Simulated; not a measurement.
Reaction (isomerisation): `NCC[SiH2]N` → `CC(N)[SiH2]N`

Calculated with an electronic-structure code (gas phase, PBE0-D4/def2-TZVP geometries, no zero-point term in ΔE). CCSD(T)/CBS is the MP2 limit (def2-TZVPP, def2-QZVPP) plus CCSD(T) − MP2 in def2-TZVPP, frozen cores. DFT in def2-TZVPP. B3LYP here is the variant with VWN-RPA as its local correlation; programs differ in this. One conformer a species, not always the lowest.

```
          level  ΔE (eV)
      r2SCAN-D4     0.04
        PBE0-D4     0.04
       B3LYP-D4     0.03
         B2PLYP     0.05
            PBE     0.05
           PBE0     0.06
CCSD/def2-TZVPP     0.05
  MP2/CBS(def2)     0.04
```

(1) What does CCSD(T)/CBS give? (Best estimate.)

Largest T1 diagnostic among the species: 0.010.

## Answers

(1) The program gave: +0.04 eV. The listed levels differ from it by 0.00, 0.00, -0.01, 0.01, 0.01, 0.02, 0.01, 0.00 eV.

The D4 term adds −0.04 eV with B3LYP and −0.02 eV with PBE0; it sums over pairs of atoms, weighted by their polarisabilities, and B3LYP, whose exchange is more repulsive, gets the larger term. In def2-TZVPP, CCSD(T) changes the Hartree–Fock value by −0.07 eV (the triples alone add −0.01 eV) and MP2 changes it by −0.08 eV.

CCSD(T)/CBS has its own doubt, a few kJ/mol and more with outer-core shells, so smaller differences from it don't rank the levels.

Wall-clock times of runs on species here (15 atoms): PBE0-D4/def2-TZVPP single point (2 runs), 3.2 to 4 s each; B3LYP-D4/def2-TZVPP single point (2 runs), 5.5 to 7 s each; MP2/def2-QZVPP single point (2 runs), 31 to 42 s each; CCSD(T)/def2-TZVPP single point (2 runs), 12 to 18 min each. They ran on 4 threads of Arm Neoverse V1 or Arm Neoverse V2. The hosts were shared with other jobs. The program was a development build.
